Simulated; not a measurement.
CH6O2SiSn can be A, `O[SiH]1O[CH2][SnH2]1`, or B, `O=C[SiH2][SnH2][OH]`.

Gas-phase electronic energies from the program, PBE0-D4/def2-TZVP geometries. CCSD(T)/CBS is the MP2 limit (def2-TZVPP, def2-QZVPP) plus CCSD(T) − MP2 in def2-TZVPP, frozen cores. Functionals use def2-TZVPP. B3LYP here is the variant with VWN-RPA as its local correlation; programs differ in this. def2 core potentials past Kr. For Sn outer-core shells are correlated without core-valence functions, which leaves a few kJ/mol of doubt a bond. Each species was taken in one conformer, which may not be the lowest.

(1) Which isomer does CCSD(T)/CBS put lower? Give the gap. (An estimate is asked.)

(2) Give E(B) − E(A) in kcal/mol with MP2/def2-TZVPP, B2PLYP, CCSD/def2-TZVPP, PBE-D4, ωB97M-V, B3LYP-D4, PBE0-D4. (An estimate is asked.)

Largest T1 diagnostic: 0.015.

Results:

(1) Computed: A, by 42.3 kcal/mol.

(2) The calculation gave: MP2/def2-TZVPP 45.0, B2PLYP 40.3, CCSD/def2-TZVPP 41.6, PBE-D4 38.2, ωB97M-V 42.1, B3LYP-D4 38.7, PBE0-D4 42.0. None reverses the order clearly.

From PBE to PBE0 (25 % exact exchange), in def2-TZVPP and without D4, E(B) − E(A) moves by +3.9 kcal/mol. In def2-TZVPP, CCSD(T) changes the Hartree–Fock value by +3.7 kcal/mol (the triples alone add −0.4 kcal/mol) and MP2 changes it by +7.5 kcal/mol.

Wall times of runs on species here (11 atoms): PBE-D4/def2-TZVPP single point (2 runs), 2.5 to 3 s each; B97M-V/def2-TZVPP single point, 9.5 s; MP2/def2-QZVPP single point (2 runs), 22 to 24 s each; CCSD(T)/def2-TZVPP single point (2 runs), 4.6 to 4.9 min each. They ran on 4 threads of Arm Neoverse V2. The hosts were shared, and the program was a development build.
